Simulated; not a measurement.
C$_{4}$H$_{7}$O, charge +1, triplet, at a GFN2-xTB geometry of the parent state (a state made from the parent by changing its charge; the spin is typed, not shown lowest); MP2/6-31G* run with an electronic-structure code.

The input:
Input:
```yaml
crystal:
  periodic: [false, false, false]
  atoms:
    - {symbol: C, position_ang: [0.39615140, -1.17435019, -0.08488802]}
    - {symbol: C, position_ang: [1.24097810, -0.03210821, 0.32662047]}
    - {symbol: C, position_ang: [0.19419249, 1.08466725, 0.46820673]}
    - {symbol: O, position_ang: [-0.88767801, 0.72850739, -0.37076340]}
    - {symbol: C, position_ang: [-0.95889722, -0.68402581, -0.41439081]}
    - {symbol: H, position_ang: [0.71474834, -2.19101429, -0.17726762]}
    - {symbol: H, position_ang: [1.78917659, -0.20931134, 1.25589251]}
    - {symbol: H, position_ang: [1.98423700, 0.21871540, -0.44345930]}
    - {symbol: H, position_ang: [0.54855254, 2.06541774, 0.14884975]}
    - {symbol: H, position_ang: [-0.14825554, 1.15023996, 1.51220609]}
    - {symbol: H, position_ang: [-1.30758986, -0.97637199, -1.41435287]}
    - {symbol: H, position_ang: [-1.71399345, -1.05083300, 0.31094843]}
basis:
  gaussian:
    orbitals: 6-31G*
total_charge: 1
magnetization: {spin_polarized: true, initial_magnetization: 2}
correlation: {method: mp2}
```

It wrote (shortened):

```
Functional definition: HF
935 factors; integrals over basis functions are off by at most 7.1e-4 eV
mean field evaluation 1: about -6253.9919 eV, gradient 2.7e1 eV
mean field evaluation 2: about -6253.9941 eV, gradient 2.7e1 eV
mean field evaluation 4: about -6258.8079 eV, gradient 4.8e0 eV
mean field evaluation 8: about -6259.5655 eV, gradient 3.8e-1 eV
mean field evaluation 16: about -6259.5743 eV, gradient 2.5e-6 eV
mean field -6259.57426240 eV, -230.0351112514 hartree, gradient 2.5e-6 eV, S^2 2.028605; 1 other end points of the search recorded, 0 dependent functions left out
5 core orbitals not correlated
reference -6259.57426240 eV, -230.0351112514 hartree; 15, 13 occupied and 69, 71 virtual orbitals, 935 factors
second order -16.95170852 eV of doubles, -0.00000000 eV of singles
Total energy: -6276.52597092 eV, -230.6580750494 hartree
```
